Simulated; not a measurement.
# Redistribution: SnH2(CH3)2 + SnH2(CH3)(SiH3) → SnH(CH3)2(SiH3) + SnH3(CH3)

Species: SnH2(CH3)2, singlet; SnH2(CH3)(SiH3), singlet; SnH(CH3)2(SiH3), singlet; SnH3(CH3), singlet. The partners trade H for SiH3; both sit on Sn, so the bond types are kept.

Shapes, held fixed at every level: PBE0-D4/def2-TZVP. Programs: an electronic-structure code. Electronic energies: no zero-point or thermal term.

```
               level                   kind  ΔE (kJ/mol)  less CCSD(T)/def2-TZVPP
       HF/def2-TZVPP           Hartree–Fock         +1.8                     +2.0
   PBE-D4/def2-TZVPP                    GGA         -0.3                     -0.1
r2SCAN-D4/def2-TZVPP               meta-GGA          0.0                     +0.2
 B3LYP-D4/def2-TZVPP          global hybrid         -0.3                     -0.1
  PBE0-D4/def2-TZVPP          global hybrid         -0.1                     +0.1
      MP2/def2-TZVPP    perturbation theory         -0.4                     -0.2
     CCSD/def2-TZVPP  coupled cluster or CI         +0.3                     +0.5
  CCSD(T)/def2-TZVPP  coupled cluster or CI         -0.2                      0.0
```

The highest level, CCSD(T)/def2-TZVPP, gives ΔE = -0.2 kJ/mol; the levels span -0.4 to +1.8. That is about zero within the method's error. They disagree on the sign: 3 of 8 are positive. The column of differences is taken from that level and isn't an error. No measured value is set beside it here. For atoms past krypton def2 sets carry core potentials with scalar relativity. Outer-core shells of Sn are correlated, in sets that cover them unevenly.

Run times: 23 timed runs behind this (inputs of 8 to 14 atoms) took 0.9 s to 2.1 min of wall time each (median 2.2 s), on 2 to 4 threads of AMD EPYC 7R13 or Intel Xeon 6975P-C (where recorded), plus one NVIDIA H100 GPU for 5 of the runs. Some hosts and some GPUs were shared with other jobs. The program was a development build.
